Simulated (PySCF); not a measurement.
Species: C₅H₁₃NOSi₂.
Structure used (GFN2-xTB), in Å, numbered top down from 1:
```xyz
22
C5H13NOSi2 angstrom
C     -0.6395    1.6425    1.1704
N      0.1058    0.9917    0.4072
C     -0.3326   -0.0909   -0.4132
O      0.6436   -0.3310   -1.3782
C      1.9599   -0.5057   -0.8670
Si     2.5700    0.8536    0.3300
C     -1.6974    0.1194   -1.1166
Si    -2.5259   -1.2024   -0.0214
C     -0.6887   -1.3341    0.4686
H     -1.7120    1.4712    1.2845
H     -0.1927    2.4280    1.7631
H      2.5860   -0.5257   -1.7588
H      2.0400   -1.4947   -0.3958
H      2.2358    0.5983    1.7331
H      2.3270    2.2011   -0.1682
H      4.0400    0.6567    0.2836
H     -1.5936   -0.1564   -2.1632
H     -2.0381    1.1519   -1.0792
H     -3.4014   -0.6738    1.0283
H     -3.1112   -2.3525   -0.7026
H     -0.1841   -2.2177    0.0840
H     -0.4013   -1.2101    1.5105
```

Computed at PBE0/pcSseg-1 (PySCF, non-relativistic), with Q(14N) = 0.02044 b, Q(17O) = −0.0256 b: N2, 14N (I = 1): χzz = -4.788 MHz, η = 0.485; O4, 17O (I = 5/2): χzz = -11.94 MHz, η = 0.984.

(1) Where would the pure quadrupole (NQR) lines of 14N at N2 fall for the rigid, isolated species?

(2) Where would the pure quadrupole (NQR) lines of 17O at O4 fall for the rigid, isolated species?

Results:

(1) From ν± = (3/4)|χ|(1 ± η/3) and ν0 = |χ|η/2: ν+ 4.172 MHz, ν− 3.011 MHz, ν0 1.161 MHz (imine nitrogen).

(2) From the eigenvalues of H = χ/[4I(2I − 1)] × [3Iz² − I(I + 1) + η(Ix² − Iy²)], steps between neighbouring levels, labelled as for η = 0: ±1/2↔±3/2 3.125 MHz, ±3/2↔±5/2 3.167 MHz (ether oxygen).

In a crystal, neighbours and librations shift these lines. GFN2-xTB bond lengths can be off by several hundredths of an ångström, more for odd bonds, and the gradients follow them. These gradients aren't converged with respect to the basis.

One conformer stands for the species.

Time and hardware: the PBE0/pcSseg-1 NMR shielding run behind this (22 atoms in its input) took 2 min of wall time on one thread of Arm Neoverse N1, with a peak memory of 1.1 GiB. The host was shared with other jobs, which can slow a run.
